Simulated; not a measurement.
Basis sets compared for In(H2S)Me3 (C₃H₁₁InS). Total charge 0; singlet. Geometry r2SCAN-D4/def2-SVP. The program on 2 threads of AMD EPYC 7R13 on a shared host; times are rough, and most runs start from earlier orbitals.

Cartesian coordinates in Å:
```
In -0.280 -0.346 0.067
S 1.659 1.824 0.465
H 2.407 1.461 -0.600
H 0.948 2.708 -0.269
C -1.750 0.482 1.454
H -2.612 -0.200 1.544
H -2.131 1.457 1.109
H -1.318 0.607 2.460
C 1.093 -1.915 0.718
H 0.579 -2.891 0.722
H 1.454 -1.726 1.742
H 1.963 -1.999 0.046
C -0.470 0.084 -2.073
H 0.491 -0.032 -2.598
H -0.849 1.104 -2.251
H -1.184 -0.617 -2.537
```

In the def2 sets In takes a core potential; there is no spin–orbit coupling.

Binding counts from free atoms (In doublet, S triplet, H doublet, C triplet) in the same basis, without a counterpoise term.

```tsv
level	functions	energy (Eh)	HOMO (eV)	LUMO (eV)	binding per atom (eV)	wall time
PBE-D4/def2-SVP	141	-708.6795	-5.42	-0.79	3.45	2 s
PBE0-D4/def2-SVP	141	-708.7459	-6.63	0.23	3.42	3.2 s
```

(1) Estimate the rows for PBE-D4/def2-TZVP (with forces), PBE0-D4/def2-TZVP.

Answers

(1) 
```
                         level  functions  energy (Eh)  HOMO (eV)  LUMO (eV)  binding per atom (eV)  wall time
PBE-D4/def2-TZVP (with forces)        246    -708.9670      -5.56      -1.30                   3.45      4.8 s
             PBE0-D4/def2-TZVP        246    -709.0247      -6.70      -0.28                   3.42        7 s
```
